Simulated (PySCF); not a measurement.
Work out the structure from these simulated measurements.

Formula: C5H4FN.

| Quantity | Value |
| --- | --- |
| UV, first state | lowest singlet excitation: 5.30 eV (234 nm, f = 0.000) [TDDFT wB97X-D/def2-SVPD] |
| 1H NMR | chemical shifts (computed TMS as zero) by class: 8.96 (2 H), 7.18 (2 H) ppm [GIAO PBE0/pcSseg-1] |
| Polarisability | 61.4 au [wB97X-D/def2-SVPD] |
| Triplet | lowest triplet excitation (Tamm–Dancoff): 4.47 eV [TDA wB97X-D/def2-SVPD] |
| Couplings | largest of the computed one-bond spin–spin couplings (means over like bonds): 19F–13C -329.6, 13C–1H +187.0 (×2), 13C–1H +172.1 (×2), 13C–13C +72.9 (×2), 13C–13C +59.6 (×2), 15N–13C -1.0 (×2) Hz [B3LYP/pcJ-1, spin–dipole term left out for some pairs] |
| UV, strongest line | among the 8 lowest singlet transitions: S6 at 7.51 eV (165 nm, f = 0.521) [TDDFT wB97X-D/def2-SVPD] |
| NMR, other nuclei | isotropic shieldings of nuclei other than C and H, by class: -83 (1 N), 274 (1 F) ppm [GIAO PBE0/pcSseg-1] |
| Rotational structure | rotational constants A, B, C: 6.071, 2.599, 1.820 GHz [GFN2-xTB] |
| 13C NMR | chemical shifts (computed TMS as zero) by class: 179.6 (1 C), 158.0 (2 C), 116.6 (2 C) ppm [GIAO PBE0/pcSseg-1] |
| Dipole | 0.64 D [wB97X-D/def2-SVPD] |

The electronic properties come from PySCF, for the isolated species, density fitting. Levels stand in brackets. Isolated species at its GFN2-xTB geometry, gas phase. NMR classes are plain means over equivalent atoms (diastereotopic ones count apart unless rotation or inversion swaps them), as if these changed places fast.

Problem. Propose a structure and show how it fits.

Solution. Numbering: `[F:1][c:2]1[cH:3][cH:4][n:5][cH:6][cH:7]1`. Its formula, C5H4FN, gives 4 degrees of unsaturation: 1 ring and 3 π bonds in the structure found (Kekulé form). 5 carbons fall into 3 classes; from least to most shielded: aromatic C–F carbon [C2] (179.6 ppm), aromatic CH next to a ring nitrogen [C4/C6] (158.0 ppm, 2 C), aromatic CH carbon [C3/C7] (116.6 ppm, 2 C). Hydrogen classes from least to most shielded: 2 H on 2 like atoms (aromatic CH next to a ring nitrogen), C4/C6 (8.96 ppm), 2 H on 2 aromatic CH carbons, C3/C7 (7.18 ppm). The other shieldings belong to: -83 ppm, pyridine-type nitrogen [N5]; 274 ppm, aryl fluorine [F1]. The couplings run between: -329.6 Hz, aryl fluorine [F1] and aromatic C–F carbon [C2]; +187.0 Hz, aromatic CH next to a ring nitrogen [C4] and its hydrogen (with 1 like pair); +172.1 Hz, aromatic CH carbon [C3] and its hydrogen (with 1 like pair); +72.9 Hz, aromatic C–F carbon [C2] and aromatic CH carbon [C3] (with 1 like pair); +59.6 Hz, aromatic CH carbon [C3] and aromatic CH next to a ring nitrogen [C4] (with 1 like pair); -1.0 Hz, pyridine-type nitrogen [N5] and aromatic CH next to a ring nitrogen [C4] (with 1 like pair). The optimised geometry has point group C2v and is an asymmetric top. Structure: 4-fluoropyridine, `Fc1ccncc1`. Computed isomers that give other values at the same levels: `Fc1cccnc1` (13C chemical shifts (computed TMS as zero) by class: 169.3 (1 C), 151.1 (1 C), 144.5 (1 C), 129.3 (1 C), 128.7 (1 C) ppm); `Fc1ccccn1` (13C chemical shifts (computed TMS as zero) by class: 174.2 (1 C), 155.1 (1 C), 146.3 (1 C), 125.3 (1 C), 114.5 (1 C) ppm); `C=C/C(C#N)=C\F` (13C chemical shifts (computed TMS as zero) by class: 169.8 (1 C), 131.2 (1 C), 128.8 (1 C), 118.2 (1 C), 108.9 (1 C) ppm). The assignments are read from this structure; whether some other isomer fits the data as well wasn't checked.

Wall-clock times with 11 atoms in the input: PBE0/pcSseg-1 NMR shielding (4 runs), 8.8 to 12 s each; TDDFT wB97X-D/def2-SVPD, 24 s; B3LYP/pcJ-1 indirect spin-spin coupling, 34 s. They ran on one thread (processor not recorded). This isn't a like-for-like benchmark.
